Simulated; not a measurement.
Molecule: C$_{4}$H$_{8}$Se (charge 0, singlet). SMILES: CC(=C)C[SeH]

Atoms: C1, C2, C3, C4, Se5, H6, H7, H8, H9, H10, H11, H12, H13. Bonds: C1-C2, C1-H6, C1-H7, C2-C3, C2-C4, C3-H8, C3-H9, C3-H10, C4-Se5, C4-H11, C4-H12, Se5-H13.

Optimised bond lengths (Å) and angles (degrees) at several levels: HF/def2-TZVP with the program; PBE/def2-TZVP with the program; r2SCAN/def2-TZVP with the program; PBE0/def2-TZVP with the program; wB97X-V/def2-TZVP with the program.

```json
[
 {"coordinate": "C1-C2", "HF/def2-TZVP": "1.318", "PBE/def2-TZVP": "1.342", "r2SCAN/def2-TZVP": "1.334", "PBE0/def2-TZVP": "1.330", "wB97X-V/def2-TZVP": "1.330"},
 {"coordinate": "C1-H6", "HF/def2-TZVP": "1.074", "PBE/def2-TZVP": "1.091", "r2SCAN/def2-TZVP": "1.084", "PBE0/def2-TZVP": "1.084", "wB97X-V/def2-TZVP": "1.086"},
 {"coordinate": "C2-C3", "HF/def2-TZVP": "1.504", "PBE/def2-TZVP": "1.502", "r2SCAN/def2-TZVP": "1.497", "PBE0/def2-TZVP": "1.494", "wB97X-V/def2-TZVP": "1.503"},
 {"coordinate": "C2-C4", "HF/def2-TZVP": "1.502", "PBE/def2-TZVP": "1.497", "r2SCAN/def2-TZVP": "1.493", "PBE0/def2-TZVP": "1.492", "wB97X-V/def2-TZVP": "1.502"},
 {"coordinate": "C3-H8", "HF/def2-TZVP": "1.084", "PBE/def2-TZVP": "1.102", "r2SCAN/def2-TZVP": "1.095", "PBE0/def2-TZVP": "1.094", "wB97X-V/def2-TZVP": "1.095"},
 {"coordinate": "C3-H9", "HF/def2-TZVP": "1.087", "PBE/def2-TZVP": "1.103", "r2SCAN/def2-TZVP": "1.096", "PBE0/def2-TZVP": "1.095", "wB97X-V/def2-TZVP": "1.096"},
 {"coordinate": "C3-H10", "HF/def2-TZVP": "1.082", "PBE/def2-TZVP": "1.097", "r2SCAN/def2-TZVP": "1.090", "PBE0/def2-TZVP": "1.090", "wB97X-V/def2-TZVP": "1.092"},
 {"coordinate": "C4-Se5", "HF/def2-TZVP": "1.972", "PBE/def2-TZVP": "2.002", "r2SCAN/def2-TZVP": "1.990", "PBE0/def2-TZVP": "1.974", "wB97X-V/def2-TZVP": "1.964"},
 {"coordinate": "C2-C1-H6", "HF/def2-TZVP": "121.5", "PBE/def2-TZVP": "121.5", "r2SCAN/def2-TZVP": "121.3", "PBE0/def2-TZVP": "121.4", "wB97X-V/def2-TZVP": "121.4"},
 {"coordinate": "C2-C1-H7", "HF/def2-TZVP": "121.8", "PBE/def2-TZVP": "121.5", "r2SCAN/def2-TZVP": "121.5", "PBE0/def2-TZVP": "121.5", "wB97X-V/def2-TZVP": "121.5"},
 {"coordinate": "H6-C1-H7", "HF/def2-TZVP": "116.7", "PBE/def2-TZVP": "117.0", "r2SCAN/def2-TZVP": "117.2", "PBE0/def2-TZVP": "117.1", "wB97X-V/def2-TZVP": "117.1"},
 {"coordinate": "C1-C2-C3", "HF/def2-TZVP": "122.4", "PBE/def2-TZVP": "122.6", "r2SCAN/def2-TZVP": "122.7", "PBE0/def2-TZVP": "122.6", "wB97X-V/def2-TZVP": "122.6"},
 {"coordinate": "C1-C2-C4", "HF/def2-TZVP": "120.7", "PBE/def2-TZVP": "120.5", "r2SCAN/def2-TZVP": "120.7", "PBE0/def2-TZVP": "120.6", "wB97X-V/def2-TZVP": "120.8"}
]
```
